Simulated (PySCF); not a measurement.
## Computed properties of 1-butanol (C4H10O), SMILES CCCCO

1-butanol (C4H10O), SMILES CCCCO. Coordinates come from a TPSSh-D3(BJ)/def2-SVP optimisation. One conformer was computed; it need not be the lowest. All values are computed for the isolated molecule unless a solvent is named; none is compared with measurement here.

**Structure.** The optimised structure has Cs symmetry. All 39 harmonic modes at TPSSh-D3(BJ)/def2-SVP (PySCF) are real, so it is a minimum. With heavy atoms numbered as in [CH3:1][CH2:2][CH2:3][CH2:4][OH:5], the shortest bond between them is C4–O5 at 1.417 Å and the longest C2–C3 at 1.530 Å.

**Vibrations.** The strongest infrared lines (harmonic, unscaled, degenerate partners summed) lie at 282 cm⁻¹ (113 km/mol, H 92 %), 2952 cm⁻¹ (67 km/mol, H 95 %), 2985 cm⁻¹ (66 km/mol, H 90 %, C 10 %). The softest mode is at 113 cm⁻¹ and the zero-point energy is 85.7 kcal/mol.

**Electronic structure.** CAM-B3LYP/def2-TZVP (PySCF) places the frontier levels at -9.29 and 1.86 eV, a gap of 11.15 eV, and gives a dipole moment of 1.59 D and a mean polarisability of 55.0 bohr³. PBE/def2-TZVP (PySCF) at the same geometry gives -6.09 and 0.26 eV, so its gap is 4.80 eV narrower. An orbital gap is neither the optical nor the fundamental gap.

**Excitations.** TDDFT-PBE0/def2-SVPD (PySCF) has S1 at 6.91 eV (179 nm, f = 0.001, dark); the most intense of the 10 singlets computed lies at 8.60 eV (f = 0.04). T1 (TDA) is at 6.59 eV. TDDFT-PBE/def2-SVPD (PySCF) puts S1 at 6.15 eV. No vertical singlet excitation falls in the visible range (under 3.1 eV).

**NMR.** GIAO shifts at PBE0/pcSseg-1 (PySCF) (non-relativistic, atoms alike by connectivity averaged): ¹³C from 18.8 to 69.9 ppm against TMS; ¹H from 0.6 to 4.0 ppm against TMS.

**Solvation.** SMD-B3LYP/def2-SVP (PySCF) gives -3.4 kcal/mol in water, -4.2 kcal/mol in cyclohexanone, -5.0 kcal/mol in chloroform (1 M in both phases, gas-phase geometry); of these solvents chloroform holds the molecule best.
